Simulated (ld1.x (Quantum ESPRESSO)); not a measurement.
## PBEsol TM dataset for Fe, scalar-relativistic all-electron reference.

ld1.x (Quantum ESPRESSO) 7.5 input, shortened:

```
&input
   title='Fe', zed=26., rel=1, dft='PBESOL', iswitch=3,
   config='[Ar] 3d6 4s2 4p0 4f-2'
 /
 &inputp
   pseudotype=2, tm=.true., lloc=1,
   nlcc=.true.
 /
4
4S  1  0   2.00   0.00  2.45  2.45  0.0
3D  3  2   6.00   0.00  1.45  1.45  0.0
4F  4  3  -2.00   0.40  2.70  2.70  0.0
4P  2  1   0.00   0.00  2.45  2.45  0.0
 &test
   configts(1)='3d6 4s2 4p0'
 /
```

All-electron outer shells of the reference configuration (PBEsol, scalar-relativistic, ld1.x):

| shell | level (eV) | outermost node (bohr) | outermost maximum (bohr) |
| --- | --- | --- | --- |
| 3s | -93.77 | 0.33 | 0.70 |
| 3p | -59.92 | 0.30 | 0.72 |
| 3d | -7.53 | – | 0.71 |
| 4s | -5.31 | 1.00 | 2.41 |
| 4p | -1.30 | 1.10 | 3.29 |

Does the generator finish with these settings?

Yes, a potential is produced and its reference levels are reproduced.

Estimate the cutoffs (Ry, on a coarse ladder) from which the occupation-weighted sum of valence levels, in a spherical-Bessel basis at the reference potential, stays within 10 and 1 mRy of its value at 400 Ry.

110 Ry and 180 Ry.

Does the potential have ghost states?

Ghost state, extra bound levels that the all-electron valence spectrum of the same l lacks: s at -33.7 eV. A true bound ghost makes a file unfit for plane-wave use.

Which valence shell sets the plane-wave cutoff?

3d: its level needs 120 Ry to come within 1 mRy, against 18 Ry for 4s.

Tests: 3d6 4s1 4p0; 3d6 4s0 4p0; 3d5 4s0 4p0; 3d4 4s0 4p0; 3d6 4s0 4p1; 3d6 4s1 4p1; 3d6 4s1.5 4p0. Which has the largest error in its energy relative to the reference configuration, and how large is it?

3d4 4s0 4p0, with -2430 meV (all-electron minus pseudo) on +112.10 eV.

Run time: the run behind this took 1.3 s of wall time on one thread (processor not recorded).
